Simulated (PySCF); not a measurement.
Species: ZrCp2Cl2, C10H10Cl2Zr (singlet state).
Cartesian coordinates in Å at the PBE0-D3(BJ)/def2-SVP level; atoms count from 1:
```xyz
23
C10H10Cl2Zr angstrom
Zr     0.681   -0.035   -0.001
C     -1.337    0.230    1.470
C     -0.412    1.216    1.878
C      0.702    0.556    2.463
C      0.472   -0.830    2.396
C     -0.778   -1.041    1.759
H     -2.308    0.412    1.014
H     -0.530    2.294    1.771
H      1.595    1.042    2.852
H      1.157   -1.609    2.725
H     -1.238   -2.008    1.557
C     -1.205   -0.610   -1.534
C     -0.057   -1.184   -2.121
C      0.805   -0.133   -2.521
C      0.174    1.093   -2.210
C     -1.059    0.806   -1.583
H     -2.060   -1.154   -1.135
H      0.152   -2.248   -2.214
H      1.791   -0.251   -2.966
H      0.590    2.084   -2.378
H     -1.782    1.541   -1.232
Cl     2.313    1.742   -0.007
Cl     2.193   -1.923   -0.004
```

Theory: PySCF 2.14.0, PBE0-D3(BJ)/def2-SVP geometry optimisation, gas phase, def2 core potentials past Kr.

Problem. Which atoms are bound to Zr1, and at what distances?

Solution. 12 atoms: Cl22 2.412 Å, Cl23 2.419 Å, C16 2.497 Å, C6 2.498 Å, C12 2.498 Å, C3 2.509 Å, C2 2.511 Å, C13 2.522 Å, C14 2.525 Å, C15 2.531 Å, C4 2.534 Å, C5 2.535 Å. The nearest atom not counted as bound is H11, at 3.16 Å (others tie with it).

Problem. List the angles at Zr1, the widest 15.

Solution. 
```csv
angle,degrees,distance of the outer atoms (Å)
C4–Zr1–C14,168.3,5.03
C5–Zr1–C15,161.6,5.00
C5–Zr1–C14,159.3,4.98
C4–Zr1–C13,157.8,4.96
C3–Zr1–C14,142.1,4.76
C4–Zr1–C15,138.3,4.73
C3–Zr1–C13,136.8,4.68
C6–Zr1–C14,135.7,4.65
C16–Zr1–Cl23,134.2,4.53
C6–Zr1–Cl22,133.9,4.52
C12–Zr1–Cl22,132.8,4.50
C6–Zr1–C15,132.6,4.61
C3–Zr1–Cl23,131.5,4.49
C4–Zr1–C12,131.1,4.58
C5–Zr1–C16,130.4,4.57
```

Problem. Describe the arrangement about Zr1 in numbers.

Solution. Angles from 32.2° to 168.3°. Some of the bound atoms are bonded to each other. The Zr–C distances aren't all alike: 2.497 to 2.535 Å.

Problem. What are the other bond lengths?

Solution. C2–C3 and 4 like bonds 1.411 Å; C2–C6 and 4 like bonds 1.420 Å. (A selection.)

Problem. Give some angles away from the centre.

Solution. Zr1–C2–C3 73.6°, C3–C2–C6 108.0°, Zr1–C3–C4 74.6°, Zr1–C5–C6 72.2°.

Problem. What are the rotational constants (commonest isotopes, rigid rotor)?

Solution. A = 692.6, B = 569.5, C = 549.1 MHz: an asymmetric top.

Point group: near Cs, missed by 0.40 Å at most; the miss may be what the optimiser left on a soft mode. Charge 0, singlet. Not checked by PBE0-D3(BJ)/def2-SVP frequencies.

Run time: the PBE0-D3(BJ)/def2-SVP geometry optimisation behind this (23 atoms in its input) needed 25 min of wall time on one thread of Arm Neoverse N1, with a peak memory of 1.7 GiB. The host was shared with other jobs, which can slow a run.
